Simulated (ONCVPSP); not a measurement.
**Po (Z = 84): one change to an ONCV potential, before and after**

* Element: Po (Z = 84)
* Generator: ONCVPSP 4.0.1
* Type: optimised norm-conserving Vanderbilt (ONCV)
* Functional: LDA (Perdew-Wang 92)
* Relativity: scalar-relativistic
* Frozen core: [Kr] 4d10 4f14
* Valence charge: 24
* Reference configuration: 5s2 5p6 5d10 6s2 6p2.5 (charge +1.5)
* Partial waves: 5s+6s: rc 1.45 bohr, ncon 5, nbas 10, qcut 7 1/bohr, 2 projectors; 5p+6p: rc 1.55 bohr, ncon 3, nbas 8, qcut 7.1 1/bohr, 3 projectors, debl 2.2 Ha; 5d: rc 1.70 bohr, ncon 3, nbas 8, qcut 11.2 1/bohr, 3 projectors, debl 3.4 Ha
* Local potential: polynomial inside 1.10 bohr (lpopt 5, dvloc0 6 Ha)
* Core correction: none

Change: s: qcut 5.9; p: qcut 6; d: qcut 9.4.

Cutoffs: the cutoffs (Ha) at which the residual kinetic energy of the hardest occupied pseudo-wave falls to 1 and 0.1 mHa per electron; they do not see the model core or the augmentation charge, which bear on the density cutoff. Errors are all-electron minus pseudo energies relative to the spin-unpolarised reference configuration.

Question: What does the change do?

Answer: The potential gets harder (30 Ha and 129 Ha → 67 Ha and 161 Ha); of the 4 tests that both files solve, the error grows in 1 and shrinks in 0 by more than 15 % and 0.3 meV (median size 5.8 → 5.8 meV); neither file shows a bound ghost.

```tsv
quantity	base	changed
cutoff, loose	30 Ha	67 Ha
cutoff, tight	129 Ha	161 Ha
loose cutoff by channel	s 27 Ha, p 20 Ha, d 30 Ha	s 67 Ha, p 18 Ha, d 29 Ha
bound ghosts	none	none
GHOST(+) flags under 300 eV	s at 259.9 eV	none
error for 5s2 5p6 5d10 6s2 6p4, meV [ΔE -17.03 eV]	+7.1	+7.2
error for 5s2 5p6 5d10 6s2 6p3, meV [ΔE -7.61 eV]	+3.3	+3.3
error for 5s2 5p6 5d10 6s2 6p2, meV [ΔE 9.67 eV]	-4.4	-4.4
error for 5s1 5p6 5d10 6s2 6p4, meV [ΔE 163.48 eV]	-607	-754
s: phases at 1.47 bohr within 0.05 rad from the reference energy up to (Ha; the scan ends near 5)	to the end of the scan	to the end of the scan
p: phases at 1.57 bohr within 0.05 rad from the reference energy up to (Ha; the scan ends near 5)	to the end of the scan	to the end of the scan
d: phases at 1.72 bohr within 0.05 rad from the reference energy up to (Ha; the scan ends near 5)	to the end of the scan	to the end of the scan
```

The phases are scanned on a grid, which can step over a narrow ghost, so a range of agreement may be shorter than given.

Cost: two timed runs behind this needed 6.8 s of wall time each, on one thread (processor not recorded).
